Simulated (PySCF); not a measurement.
Screening by computed properties: pick the candidate that meets the target.

All species are isolated and taken at one optimised geometry, non-relativistic unless stated. Electronic properties by PySCF.

Dipoles, sizes and rotational constants follow the conformer. The torsions of the flexible species, by atom-mapped SMILES:
- `[CH2:1]=[CH:2][C:3](=[CH2:4])[C:5](=[CH2:6])[CH2:7][NH2:8]`: C1–C2–C3–C4 172°, C2–C3–C5–C6 100°, C3–C5–C7–N8 -177°, H–N8–C7–C5 65°, H–N8–C7–C5 -177°
- `[CH2:1]=[CH:2][P:3]([CH3:4])[C:5]([F:6])([F:7])[C:8]([F:9])([F:10])[F:11]`: C1–C2–P3–C4 29°, C2–P3–C5–F6 -42°, P3–C5–C8–F9 -73°
- `[O:1]=[PH:2]([OH:3])[OH:4]`: H–O3–P2–O1 1°, H–O4–P2–O1 1°
- `[CH2:1]=[CH:2]/[CH:3]=[N:4]/[C:5]([CH3:6])=[CH:7]\[CH3:8]`: C1–C2–C3–N4 3°, C3–N4–C5–C6 2°
- `[CH2:1]=[CH:2]/[CH:3]=[N:4]/[CH:5]1[CH2:6][CH2:7][CH2:8]1`: C1–C2–C3–N4 179°, C3–N4–C5–C6 131°
- `[CH2:1]=[C:2]([CH3:3])/[CH:4]=[N:5]\[C:6](=[CH2:7])[CH3:8]`: C1–C2–C4–N5 172°, C4–N5–C6–C7 -69°
- `[O:1]=[C:2]([F:3])[c:4]1[cH:5][cH:6][cH:7][cH:8][c:9]1[C:10](=[O:11])[F:12]`: O1–C2–C4–C5 34°, C8–C9–C10–O11 34°

**Question.** Wanted: HOMO–LUMO gap between 4.7 eV and 5.4 eV (PBE0/pcSseg-1) and smallest rotational constant above 0.7 GHz (GFN2-xTB), at GFN2-xTB geometries. Which candidate meets both?
A. `C=C(C)/C=N\C(=C)C`
B. `C=CC(=C)C(=C)CN`
C. `FC(C(P(C=C)C)(F)F)(F)F`
D. `C=C/C=N/C(C)=C\C`
E. `O=[PH](O)O`
F. `C1C(CC1)/N=C/C=C`

**Answer.** A. Computed values:
```
               species  HOMO–LUMO gap  smallest rotational constant
      C=C/C=N/C(C)=C\C        4.59 eV                     0.930 GHz
     C=C(C)/C=N\C(=C)C        4.79 eV                     1.174 GHz
       C=CC(=C)C(=C)CN        5.94 eV                     1.249 GHz
      C1C(CC1)/N=C/C=C        6.08 eV                     0.811 GHz
FC(C(P(C=C)C)(F)F)(F)F        6.69 eV                     0.658 GHz
            O=[PH](O)O        9.79 eV                     4.561 GHz
```

**Question.** Wanted: dipole moment between 1.2 D and 4 D (PBE0/pcSseg-1) and HOMO energy above -6.5 eV (PBE0/pcSseg-1), at GFN2-xTB geometries. Which candidate meets both?
A. `O=C(F)C1=CC=CC=C1C(=O)F`
B. `O=[PH](O)O`
C. `C(/N=C\C(=C)C)(=C)C`
D. `C=C/C=N/C(C)=C\C`
E. `C=CP(C)C(F)(F)C(F)(F)F`
F. `C=C(C(=C)C=C)CN`

**Answer.** C. Computed values:
```csv
species,dipole moment,HOMO energy
O=[PH](O)O,0.75 D,-8.82 eV
C=C/C=N/C(C)=C\C,0.93 D,-6.25 eV
C=C(C(=C)C=C)CN,1.47 D,-6.72 eV
C(/N=C\C(=C)C)(=C)C,1.87 D,-6.15 eV
C=CP(C)C(F)(F)C(F)(F)F,2.59 D,-7.30 eV
O=C(F)C1=CC=CC=C1C(=O)F,5.56 D,-8.62 eV
```

Cost: 7 timed runs behind this (PBE0/pcSseg-1 NMR shielding; inputs of 7 to 19 atoms) took 4.4 s to 2.3 min of wall time each (median 33 s), on one thread of Arm Neoverse V1 or Arm Neoverse V2 (where recorded). Some hosts were shared with other jobs.
